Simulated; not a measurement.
Co V, 23 electrons, occupied as [Ar] 3d5. All-electron calculation, Dirac Kohn-Sham, SOGGA, spin-unpolarised, spherical densities, finite nucleus; open shells fill j = l - 1/2 first; Fermi nuclear charge, rms radius 3.7875 fm. Program: a radial shooting solver on a logarithmic mesh with Libxc functionals.

Unscreened Slater integrals over Kohn-Sham orbitals (hartree). Large and small components are both included.

integral,value
"F0(3d5/2,3d5/2)",1.0431
"F2(3d5/2,3d5/2)",0.49485
"F4(3d5/2,3d5/2)",0.31035
"F0(3d5/2,3d3/2)",1.0449
"F2(3d5/2,3d3/2)",0.49562
"G2(3d5/2,3d3/2)",0.49515
"G4(3d5/2,3d3/2)",0.31054
"F0(3d5/2,3p3/2)",1.0835
"F2(3d5/2,3p3/2)",0.52060
"G1(3d5/2,3p3/2)",0.64003
"G3(3d5/2,3p3/2)",0.39261
"F0(3d5/2,3p1/2)",1.0892
"G3(3d5/2,3p1/2)",0.39478
"F0(3d3/2,3d3/2)",1.0467
"F2(3d3/2,3d3/2)",0.49640
"F0(3d3/2,3p3/2)",1.0855
"F2(3d3/2,3p3/2)",0.52136
"G1(3d3/2,3p3/2)",0.64050
"G3(3d3/2,3p3/2)",0.39294
"F0(3d3/2,3p1/2)",1.0912
"G1(3d3/2,3p1/2)",0.64540
"F0(3p3/2,3p3/2)",1.1357
"F2(3p3/2,3p3/2)",0.57023
"F0(3p3/2,3p1/2)",1.1418
"G2(3p3/2,3p1/2)",0.57270
"F0(3p1/2,3p1/2)",1.1480

The run behind this took 0.08 s of wall time on one thread of AMD EPYC 7R43. The host was shared with other jobs, which can slow a run.
